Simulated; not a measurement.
Species: CH$_{7}$ClOSi$_{2}$, charge 0, multiplicity 1. SMILES: [SiH3]O[SiH](Cl)C
Coordinates optimised at B3LYP-D3(BJ)/def2-TZVP:
```
O
Si 1 1.6276
Si 1 1.6450 2 145.31
H 2 1.4749 1 109.50 3 -86.41
H 3 1.4778 1 107.52 2 170.67
H 3 1.4788 5 109.85 1 -119.71
H 3 1.4805 5 109.75 6 -120.44
C 2 1.8505 4 112.86 1 122.93
H 8 1.0912 2 110.61 4 177.27
H 8 1.0913 9 108.41 2 121.50
H 8 1.0923 9 108.45 10 117.59
Cl 2 2.0759 4 106.28 1 -117.24
```
Charge 0, spin multiplicity 1.

Computed values are from the program. Correlated levels leave the core frozen unless marked. UHF or UKS for open shells. No spin-orbit coupling. Non-relativistic. Basis-set limits of correlation are two-point, X^-3; Hartree-Fock from the larger set.

```json
{
 "atomisation energy De": "1028.7 kcal/mol at CCSD(T)/CBS(aug-cc-pV(T+d)Z,aug-cc-pV(Q+d)Z)",
 "total_energy": "-1155.5180 Eh at CCSD(T)/CBS(aug-cc-pV(T+d)Z,aug-cc-pV(Q+d)Z)",
 "dipole_moment": "1.47 D at CCSD(T)/aug-cc-pV(D+d)Z",
 "T1 diagnostic": "0.010 at CCSD/aug-cc-pV(Q+d)Z"
}
```
